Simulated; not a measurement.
Results of a calculation; reference values are marked as such.
Polarisability of neutral berkelium, [Rn] 5f9 7s2, at imaginary frequency. Level of theory: scalar-relativistic Kohn-Sham, LB94 model potential, spin-polarised, spherical densities, finite nucleus; open shells are filled with parallel spins first (spin-orbit coupling, left out, can overturn this in heavy ions); Fermi nuclear charge, rms radius 5.82 fm (estimated from 0.836 A^(1/3) + 0.57 fm) (a radial shooting solver on a logarithmic mesh with Libxc functionals). Response by self-consistent Sternheimer equations with the Hartree and adiabatic LDA kernel, the relativistic mass of each level held fixed and spin-orbit coupling left out.

w (hartree)  alpha1(iw) (bohr^3)
0.00266                    91.95
0.0143                     91.31
0.0360                     87.88
0.0697                     78.56
0.118                      62.61
0.186                      44.36
0.280                      29.15
0.413                      18.76
0.605                      12.23
0.892                      8.031
1.35                       5.102
2.12                       2.961
3.59                       1.466
6.94                      0.5484
17.5                      0.1208

Static values: alpha1 = 91.98 bohr^3 (13.63 angstrom^3; uncoupled 167.5). C6 = 1217, triple-dipole C9 = 77860 atomic units. One-pole (London) frequency 4 C6 / (3 alpha1^2) = 0.192 hartree, against 0.259 for minus the highest occupied eigenvalue. Recommended static value: 125 bohr^3 (Schwerdtfeger and Nagle, 2023 table).

Run time: the run behind this took 4.3 s of wall time on one thread (processor not recorded).
